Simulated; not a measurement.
Z-matrix (Å, degrees):
```
C
C 1 1.527
H 1 1.092 2 111.3
H 1 1.092 2 111.5 3 120.1
H 1 1.093 2 111.4 3 -119.8
Si 2 1.859 1 114.0 3 60.3
H 2 1.097 1 110.7 3 -178.9
H 2 1.096 1 110.7 3 -61.9
F 6 1.606 2 109.3 1 -59.8
H 6 1.486 2 111.3 1 58.2
H 6 1.486 2 111.7 1 -178.5
```

Total charge 0; spin multiplicity 1.

Problem. List the PBE/def2-TZVPP orbital energies in eV (the Gaussian-basis code of the program). (An estimate is asked.)

Solution. The calculation gave: Occupied: -1780.17, -659.57, -268.94, -268.93, -137.83, -94.63, -94.53, -94.52, -29.27, -18.98, -15.52, -13.12, -11.24, -10.84, -10.50, -10.26, -9.74, -9.20, -8.59, -7.86, -7.27. Lowest empty: -0.43, 0.24, 1.00, 1.46, 1.52, 1.82, 1.95, 2.74.
